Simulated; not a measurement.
Reaction (redistribution): `O=[C]([SiH3])[SnH3]` + `O[BH][GaH2]` → `[GaH2][SnH3]` + `O=C([SiH3])BO`

Gas-phase electronic energies from the program, PBE0-D4/def2-TZVP geometries. CCSD(T)/CBS is the MP2 limit (def2-TZVPP, def2-QZVPP) plus CCSD(T) − MP2 in def2-TZVPP, frozen cores. DFT in def2-TZVPP. B3LYP here is the variant with VWN-RPA as its local correlation; programs differ in this. def2 core potentials past Kr. For Ga, Sn outer-core shells are correlated without core-valence functions, which leaves a few kJ/mol of doubt a bond. Scalar relativity is left out up to krypton. One conformer a species, not always the lowest.

Is it downhill or uphill in electronic energy at CCSD(T)/CBS, and by how much? (Estimate.)

The calculation gave: Downhill: ΔE = -105.7 kJ/mol.

What do these levels give: PBE-D4, B3LYP-D4, B2PLYP, B3LYP, HF/def2-QZVPP, MP2/CBS(def2)? (An estimate is asked.)

The program gave: PBE-D4 -95.1, B3LYP-D4 -100.1, B2PLYP -104.6, B3LYP -102.1, HF/def2-QZVPP -116.5, MP2/CBS(def2) -108.6 kJ/mol.

Largest T1 diagnostic among the species: 0.016.

From PBE to PBE0 (25 % exact exchange), in def2-TZVPP and without D4, ΔE moves by −9.3 kJ/mol. In def2-TZVPP, CCSD(T) changes the Hartree–Fock value by +12.8 kJ/mol (the triples alone add +2.6 kJ/mol) and MP2 changes it by +9.9 kJ/mol.

Wall times of runs on species here (7 to 10 atoms): PBE-D4/def2-TZVPP single point (4 runs), 1.7 to 5.5 s each on 2 to 4 threads; PBE0-D4/def2-TZVP vibrational analysis (2 runs), 66 s to 2.5 min each on 2 threads. They ran on various Arm Neoverse and Intel Xeon processors. The hosts were shared, and the program was a development build.
